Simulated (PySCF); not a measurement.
A PySCF script (with the pyscf-properties extension) for the NMR shieldings of SMILES F[C@]1([SiH3])CC[Se]1, C$_{3}$H$_{7}$FSeSi, on a GFN2-xTB geometry:

```python
import basis_set_exchange as bse
import numpy as np
from pyscf import gto, dft
from pyscf.prop import nmr

atoms = """
F     0.753204   -0.107400    1.998152
C     0.359463   -0.197926    0.684095
Si    1.876302    0.044252   -0.470947
C    -0.891205    0.633232    0.402715
C    -1.685338   -0.402250   -0.387208
Se   -0.626481   -1.925392    0.322856
H     2.407361    1.370473   -0.158140
H     2.816620   -1.028696   -0.173281
H     1.358330   -0.021410   -1.836449
H    -0.698230    1.566964   -0.128967
H    -1.386714    0.865824    1.346845
H    -2.745871   -0.468811   -0.152896
H    -1.541828   -0.328376   -1.464504
"""
names = dict.fromkeys(["F", "C", "Si", "Se", "H"], "pcSseg-1")
basis = {el: gto.basis.parse(bse.get_basis(n, elements=[el], fmt="nwchem")) for el, n in names.items()}
mol = gto.M(atom=atoms, basis=basis, charge=0, verbose=0)
mf = dft.RKS(mol, xc="PBE0")
mf.grids.level = 2
mf.grids.alignment = dft.numint.BLKSIZE   # the property module wants whole blocks of grid points
mf.conv_tol = 1e-9
mf.kernel()

calc = nmr.RKS(mf)   # GIAO
C = mf.mo_coeff
Co = C[:, mf.mo_occ > 0]
resp = mf.gen_response(singlet=True, hermi=2)
def vind(x):   # induced exchange potential for any number of trial vectors
    d = np.einsum("pi,xij,qj->xpq", C, 2 * x.reshape(-1, C.shape[1], Co.shape[1]), Co, optimize=True)
    return np.einsum("xpq,pi,qj->xij", resp(d - d.transpose(0, 2, 1)), C, Co, optimize=True).ravel()
mo1, _ = nmr.rhf.solve_mo1(calc, with_cphf=vind)
sigma = calc.kernel(mo1)
for i, s in enumerate(sigma):   # ppm
    print("%2d %-2s %9.2f" % (i, mol.atom_pure_symbol(i), np.trace(s) / 3))
```

Question: What does it print?

Answer: 
```
 0 F     308.02
 1 C      78.54
 2 Si    413.40
 3 C     141.52
 4 C     169.20
 5 Se   1222.73
 6 H      27.51
 7 H      27.62
 8 H      27.44
 9 H      28.91
10 H      27.86
11 H      28.93
12 H      28.59
```

These numbers come from an equivalent density-fitted implementation of the same equations, which agrees with the script to about 0.01 ppm for H and up to a few tenths of a ppm for heavy atoms, so last digits may differ.

Relativistic effects, spin–orbit coupling among them, are left out; they matter for Se and for the light atoms bonded to it.

Size and cost of the density-fitted run: 168 basis functions, 42 s wall time on 1 thread of an Arm Neoverse N1, shared host; peak memory 0.71 GiB.
